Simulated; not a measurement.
Valence configurations of Fm2+ (all share [Rn]). Calculated with a radial shooting solver on a logarithmic mesh with Libxc functionals: Dirac Kohn-Sham, PBEsol, spin-unpolarised, spherical densities, finite nucleus; open shells fill j = l - 1/2 first; Fermi nuclear charge, rms radius 5.89 fm (estimated from 0.836 A^(1/3) + 0.57 fm). Energies are relative to 5f12; eigenvalues in eV.

| valence | E (eV) | e(5f5/2) | e(5f7/2) | e(6d3/2) | e(7p1/2) | e(7s1/2) |
|---|---|---|---|---|---|---|
| 5f12 | 0.000 | -20.515 | -18.549 | - | - | - |
| 5f11.5 6d0.5 | 2.866 | -22.650 | -20.635 | -14.237 | - | - |
| 5f11.5 7p0.5 | 4.228 | -24.072 | -22.052 | - | -12.372 | - |
| 5f11 7s1 | 4.979 | -26.684 | -24.612 | - | - | -17.519 |
| 5f11 6d1 | 6.410 | -24.831 | -22.766 | -14.980 | - | - |
| 5f11 7p1 | 9.704 | -27.743 | -25.668 | - | -13.413 | - |
| 5f10.5 6d1 7p0.5 | 12.438 | -28.517 | -26.398 | -16.745 | -13.021 | - |
| 5f10 7s2 | 14.376 | -33.314 | -31.135 | - | - | -19.339 |
| 5f10 7p2 | 24.737 | -35.322 | -33.138 | - | -15.230 | - |
| 5f9.5 6d0.5 7p2 | 31.409 | -37.675 | -35.441 | -21.314 | -15.473 | - |

NIST lists [Rn] 5f12 as the ground configuration; this level of theory agrees among the configurations tried. The energies are those of spherical spin-averaged densities, not of single terms.

Run times: 10 timed runs behind this took 0.19 to 0.21 s of wall time each (median 0.2 s), on one thread (processor not recorded).
